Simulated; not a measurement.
Several settings on one geometry of [3.6]paracyclophane (C21H26) (that of the charge 0 singlet, PBE-D4/def2-SVP). The program on 2 threads of AMD EPYC 7R13 on a shared host and a share (18 GiB) of an NVIDIA H100 80GB HBM3; times are rough.

Cartesian coordinates in Å:
```
C -2.4752 -0.7691 0.3844
C -2.6142 0.5853 0.7104
C -2.4055 1.5900 -0.2544
C -2.0644 1.1868 -1.5592
C -1.9239 -0.1686 -1.8858
C -2.1241 -1.1730 -0.9187
C -1.8965 -2.6302 -1.2516
C -0.4029 -2.9782 -1.4087
C 0.4447 -2.6100 -0.1894
C 1.9098 -3.0401 -0.3131
C 2.8219 -2.5365 0.8183
C 3.4156 -1.1290 0.6013
C 2.4405 0.0295 0.5703
C 1.8506 0.5125 1.7579
C 1.0151 1.6359 1.7487
C 0.7280 2.3254 0.5513
C 1.2784 1.8150 -0.6385
C 2.1190 0.6914 -0.6299
C -0.0518 3.6262 0.5717
C -1.4955 3.5785 1.1075
C -2.5460 3.0500 0.1138
H -2.6383 -1.5357 1.1592
H -2.8938 0.8691 1.7383
H -1.9007 1.9537 -2.3339
H -1.6516 -0.4542 -2.9152
H -2.4328 -2.8939 -2.1887
H -2.3359 -3.2606 -0.4490
H 0.0032 -2.4515 -2.3018
H -0.3059 -4.0654 -1.6275
H 0.3852 -1.5145 -0.0228
H 0.0069 -3.0758 0.7235
H 2.3166 -2.6922 -1.2907
H 1.9542 -4.1509 -0.3566
H 2.2674 -2.5639 1.7833
H 3.6753 -3.2369 0.9435
H 4.1562 -0.9396 1.4089
H 3.9938 -1.1352 -0.3479
H 2.0801 0.0159 2.7152
H 0.6039 2.0085 2.7014
H 1.0613 2.3223 -1.5923
H 2.5543 0.3326 -1.5769
H 0.5185 4.3446 1.2014
H -0.0568 4.0646 -0.4496
H -1.7923 4.6078 1.4027
H -1.5281 2.9772 2.0427
H -3.5532 3.2151 0.5560
H -2.5113 3.6671 -0.8098
```

Totals from different functionals, basis sets or treatments of relativity can't be compared as stabilities.

The 6-31G sets use Cartesian d functions. Correlated methods freeze 21 core orbitals.

The spins typed aren't always the lowest for that charge.

(1) Give the basis size and estimate the energy, ⟨S²⟩ and time of these runs.

| run | method | charge | state | further keys |
| --- | --- | --- | --- | --- |
| 1 | UKS r2SCAN50/6-31++G** | 0 | singlet | fitting: {mean_field: def2-universal-jkfit} |
| 2 | RKS ωPBEh/def2-TZVP | 0 | singlet | fitting: {mean_field: def2-universal-jkfit}; nuclear_model: gaussian; scf: {omitted_lower_state_checks: [starts]}; forces asked |
| 3 | UKS B2GP-PLYP/cc-pVDZ | 1 | doublet | fitting: {mean_field: def2-universal-jkfit}; scf: {omitted_lower_state_checks: [starts]} |

## Answers

(1) 
```csv
run,functions,energy (Eh),⟨S²⟩,wall time
1,555,-815.3415,0.00,11 s
2,807,-815.2711,–,11 s
3,424,-814.5423,0.78,14 s
```
